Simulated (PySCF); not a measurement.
Input for PySCF:
```python
from pyscf import gto, scf, cc

mol = gto.Mole()
mol.atom = '''
    N     1.778911    0.550319   -0.017299
    C     0.528591    0.367345    0.525254
    C    -0.528591   -0.367345   -0.525254
    N    -1.778911   -0.550319    0.017299
    H     2.435603   -0.214691   -0.053969
    H     1.954778    1.321030   -0.644121
    H     0.060921    1.322367    0.768963
    H     0.567518   -0.295666    1.390746
    H    -0.060921   -1.322367   -0.768963
    H    -0.567518    0.295666   -1.390746
    H    -2.435603    0.214691    0.053969
    H    -1.954778   -1.321030    0.644121
'''
mol.basis = '3-21g'
mol.charge = 1
mol.spin = 1
mol.verbose = 4
mol.build()

mf = scf.UHF(mol)
mf = mf.density_fit(auxbasis='def2-universal-jkfit')
mf.kernel()

mycc = cc.CCSD(mf)
mycc.kernel()
et = mycc.ccsd_t()
print('E(CCSD(T)) = %.10f' % (mycc.e_tot + et))
mf.analyze()
```

What does this run give for the coupled-cluster correlation energy (without the perturbative part), total energy, nuclear repulsion energy, SCF-reference <S^2>, number of basis functions?


The coupled-cluster correlation energy (without the perturbative part) is -0.4456 Eh and the total energy is -188.4098 Eh. The nuclear repulsion energy comes out as 132.3236 Eh and the SCF-reference <S^2> comes out as 0.781. The number of basis functions is 52.

These values belong to the state on which the SCF converged, which isn't shown to be the lowest.
